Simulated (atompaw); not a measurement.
## Building the PAW (atompaw) potential for tantalum (PBEsol, scalar-relativistic).

The input file (atompaw 4.2.0.5):

```
Ta 73
GGA-PBESOL scalarrelativistic loggrid 2001 logderivrange -4 5 226
6 6 5 4 0 0
6 1 0
5 2 4
4 3 13
0 0 0
c
c
c
c
c
v
c
c
c
c
v
c
c
v
v
3
3.00 2.40 2.70 1.75
y
0.4
n
y
2
n
y
0.1
n
y
-1.5
n
custom rrkj gramschmidtortho sinc
4 0 troulliermartins
2.30
3.00
3.00
3.00
3.00
3.00
0.65
0.65
PWSCFOUT
UPFDX 0.0125d0 UPFXMIN -7.d0 UPFZMESH 73.d0
END
```

Command:

```bash
atompaw < Ta.input > Ta.log
```

The program printed (summary file):

```
[... start of the log left out ...]
         rc =    3.0157205243774672
        irc =         1521
   rc_shape =    2.4071839451267358
    rc_vloc =    2.7035433544898066
    rc_core =    1.7581927292924693
   Vloc: Norm-conserving Troullier-Martins with l= 4;e=   0.0000E+00
   Projector type: RRKJ pseudization + Gram-Schmidt ortho.
   Sinc^2 compensation charge shape zeroed at   2.4072E+00

 Number of basis functions     8
 No.   n  nodes  l      Energy         Cp coeff         Occ
  1    6    5    0   -0.4139364E+00  0.1000000E+01  0.2000000E+01
  2  999    6    0    0.4000000E+00  0.1195609E-01  0.0000000E+00
  3    6    4    1   -0.9780104E-01  0.1000000E+01  0.0000000E+00
  4  999    5    1    0.2000000E+01  0.8835657E-01  0.0000000E+00
  5    5    2    2   -0.3405481E+00  0.1000000E+01  0.4000000E+01
  6  999    3    2    0.1000000E+00  0.5256062E+00  0.0000000E+00
  7    4    0    3   -0.2435138E+01  0.1000000E+01  0.1300000E+02
  8  999    1    3   -0.1500000E+01  0.4085184E-02  0.0000000E+00

 Eigenvalues of overlap operator (in the basis of projectors):
    1       -1.26446194E+00
    2        1.87303602E-02
    3        5.82518899E-02
    4        1.51107571E+00
    5        9.76734035E+00
    6        1.92769998E+01
    7        1.07756203E+02
    8        1.59368427E+02

The overlap operator has at least one negative eigenvalue!
It might be not positive definite...
Program is stopping.
This probably means that your projectors are too similar
or that your PAW basis is incomplete.
Advice: try to change your input parameters (f.i. : reference energies).
```

The run stopped because the overlap operator built from these waves and projectors is not positive definite.

The run took about 44 s on one core of a shared server CPU.
